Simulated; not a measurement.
The actinium ion Ac27+, configuration [Kr] 4d10 4f14 5s2. Calculated with a radial shooting solver on a logarithmic mesh with Libxc functionals: Dirac Kohn-Sham, PBE, spin-unpolarised, spherical densities, finite nucleus; Fermi nuclear charge, rms radius 5.6697 fm.

Radial electron density D(r) = 4 pi r^2 rho(r):

```
   r/bohr * D(r) (the largest magnitude, 167, reaches the edge; | marks zero)
0.0007354 |   *
0.0009576 |     *
 0.001247 |       *
 0.001611 |           *
 0.002097 |               *
 0.002731 |                     *
 0.003556 |                           *
  0.00463 |                                 *
 0.006029 |                                       *
 0.007851 |                                           *
  0.01014 |                                           *
  0.01321 |                                         *
   0.0172 |                                      *
  0.02239 |                                       *
  0.02916 |                                             *
  0.03796 |                                                     *
  0.04943 |                                                      *
  0.06386 |                                               *
  0.08315 |                                            *
   0.1083 |                                                   *
    0.141 |                                                  *
   0.1836 |                                    *
    0.239 |                                *
   0.3113 |                                    *
   0.4021 |                            *
   0.5236 |            *
   0.6817 |   *
   0.8877 |*
    1.156 *
    1.505 *
```

D(r) has 4 maxima, at r = 0.00936, 0.0442, 0.124, 0.311 bohr, and minima at 0.0191, 0.0786, 0.224 bohr, inside which lie 2.07, 10.97, 30.45 electrons.

Run time: the calculation behind this took 0.13 s (wall time) on one thread (processor not recorded).
